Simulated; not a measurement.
Values are calculated unless marked as measured or tabulated.
Question: The mean radii <r> (bohr) of the occupied orbitals of an atom or ion are listed with their occupations. Level of theory: scalar-relativistic Kohn-Sham, PBE, spin-polarised, spherical densities, point nucleus (a radial shooting solver on a logarithmic mesh with Libxc functionals).

orbital  occ.      <r>
1s up       1  0.01119
1s down     1  0.01119
2s up       1  0.04696
2s down     1  0.04696
2p up       3  0.04577
2p down     3  0.04577
3s up       1   0.1218
3s down     1   0.1218
3p up       3   0.1295
3p down     3   0.1295
3d up       5   0.1187
3d down     5   0.1187
4s up       1   0.2609
4s down     1   0.2609
4p up       3   0.2876
4p down     3   0.2876
4d up       5   0.2969
4d down     5   0.2969
4f up       7   0.2851
4f down     7   0.2851
5s up       1   0.5242
5s down     1   0.5242
5p up       3   0.5999
5p down     3   0.5999
5d up       5   0.6883
5d down     5   0.6882
6s up       1    1.135
6s down     1    1.134
6p up       3    1.436
6p down     3    1.430
5f up       7   0.9345
5f down     7   0.9322
7s up       1    2.694

Name the element and its charge. Open shells, if any, are filled with parallel spins first.

Answer: Z = 104, rutherfordium, charge +3: Rf3+ in [Rn] 5f14 7s1. The 1s radius gives Z: for a bare nucleus <r> = (2 gamma + 1)/(2Z) with gamma = sqrt(1 - (Z/c)^2), 0.01107 bohr for Z = 104, and screening makes it slightly larger (0.01119 here). The occupations add up to 101, and the charge is Z minus that.

Timing: the calculation behind this needed 0.58 s (wall time) on one thread of Arm Neoverse N1. The host was shared, so the time is rough.
